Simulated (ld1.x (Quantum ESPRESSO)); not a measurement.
Rn, TM: configuration errors across variants

ld1.x (Quantum ESPRESSO) 7.5 input, shortened:

```
&input
   title='Rn', zed=86., rel=1, dft='PBE', iswitch=3,
   config='[Xe] 4f14 5d10 6s2 6p5.5'
 /
 &inputp
   pseudotype=2, tm=.true., lloc=0,
   nlcc=.true., new_core_ps=.true., rcore=1.15
 /
2
6P  2  1   5.50   0.00  1.80  1.80  0.0
6S  1  0   2.00   0.00  1.50  1.50  0.0
 &test
   configts(1)='6s2 6p5.5'
 /
```

All-electron excitation energies from the reference (eV): (1) 6s2 6p6 -4.846; (2) 6s2 6p5 6.904; (3) 6s2 6p4 27.286; (4) 6s2 6p2 96.579; (5) 6s2 6p3 56.991; (6) 6s1 6p6 21.877.

3 further variants failed, have other tests or another functional or relativity, and are left out.

A true bound ghost makes a file unfit for plane-wave use even where its test errors are small: the radial tests pick states by their node count and pass the ghost by.

Errors AE − PS in meV (a dash: test not solved or not reliable):

| change | (1) | (2) | (3) | (4) | (5) | (6) | bound ghosts |
| --- | --- | --- | --- | --- | --- | --- | --- |
| base | +2.4 | -3.9 | -22 | -181 | -70 | -32 | d |
| core correction Bessel-smoothed model core inside 0.96 bohr | +2.4 | -3.9 | -22 | -181 | -70 | -32 | d |
| wave 6p (bound): rc 1.80 bohr becomes 6p (bound): rc 2.50 bohr | +2.4 | -4.0 | -23 | -203 | -77 | -28 | d |

(1) Give the same row for: local potential all-electron potential smoothed inside 1.15 bohr (lloc = -1).

Answers

(1) +2.5, -3.8, -20, -168, -65, -32; bound ghosts: s, p, d.

Time and hardware: 4 timed runs behind this took 3.3 to 5.8 s of wall time each, on one thread (processor not recorded).
